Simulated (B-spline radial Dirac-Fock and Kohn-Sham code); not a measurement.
Magnetic form factor of the 4f shell of Fr³⁷⁺

System: francium as Fr³⁷⁺, 1s2 2s2 2p6 3s2 3p6 3d10 4s2 4p6 4d10 4f4.

The run's input, task.json:

```json
{"items": [{
  "Z": 87,
  "q": 37,
  "cfg": [[1, 0, 2], [2, 0, 2], [2, 1, 6], [3, 0, 2], [3, 1, 6], [3, 2, 10], [4, 0, 2], [4, 1, 6], [4, 2, 10], [4, 3, 4]],
  "A": 223,
  "rrms": 5.6951,
  "do": ["scatter"],
  "s": [0.0, 0.05, 0.1, 0.15, 0.2, 0.25, 0.3, 0.35, 0.4, 0.45, 0.5, 0.6, 0.7, 0.8, 0.9, 1.0, 1.1, 1.2, 1.4, 1.6, 1.8, 2.0, 2.5, 3.0, 3.5, 4.0, 5.0, 6.0],
  "pz": [0, 0.1, 0.13, 0.18, 0.24, 0.33, 0.44, 0.6, 0.81, 1.1, 1.5, 2.0, 2.7, 3.6, 4.8, 6.5, 8.7, 12.0, 16.0, 21.0, 29.0],
  "hv_scatter": [2000, 5000, 8047.8, 20000, 30000, 200000, 500000, 1000000]
}]}
```

Launch: `python xray_run.py task.json out`

Method: configuration-average Dirac-Fock orbitals. Computed with an atomic code on a B-spline grid. ⟨j_K⟩ is the integral of the 4f radial density with the spherical Bessel function j_K(4πsr), s = sin θ/λ.

Hund's rules give S = 2, L = 6, J = 4 for 4f4, so g = 0.600, and the dipole approximation is F = ⟨j0⟩ + C₂⟨j2⟩ with C₂ = (2 − g)/g = 2.333.

```
s (Å⁻¹)    ⟨j0⟩    ⟨j2⟩    ⟨j4⟩    ⟨j6⟩  F (dipole)
      0  1.0000  0.0000  0.0000  0.0000      1.0000
   0.05  0.9976  0.0009  0.0000  0.0000      0.9998
    0.1  0.9905  0.0038  0.0000  0.0000      0.9994
   0.15  0.9788  0.0084  0.0000  0.0000      0.9985
    0.2  0.9626  0.0148  0.0001  0.0000      0.9972
   0.25  0.9422  0.0228  0.0002  0.0000      0.9955
    0.3  0.9178  0.0323  0.0004  0.0000      0.9932
   0.35  0.8898  0.0430  0.0008  0.0000      0.9902
    0.4  0.8584  0.0549  0.0013  0.0000      0.9864
   0.45  0.8241  0.0676  0.0020  0.0000      0.9818
    0.5  0.7873  0.0809  0.0030  0.0001      0.9762
    0.6  0.7080  0.1087  0.0058  0.0002      0.9616
    0.7  0.6239  0.1363  0.0099  0.0005      0.9419
    0.8  0.5382  0.1622  0.0155  0.0009      0.9167
    0.9  0.4541  0.1850  0.0225  0.0017      0.8857
      1  0.3739  0.2036  0.0309  0.0029      0.8491
    1.1  0.2997  0.2175  0.0403  0.0045      0.8073
    1.2  0.2328  0.2264  0.0504  0.0068      0.7611
    1.4  0.1234  0.2296  0.0713  0.0129      0.6593
    1.6  0.0466  0.2166  0.0903  0.0213      0.5519
```

Radial moments of the shell: ⟨r²⟩ = 0.1291, ⟨r⁴⟩ = 0.02672, ⟨r⁶⟩ = 0.008141 in powers of bohr.
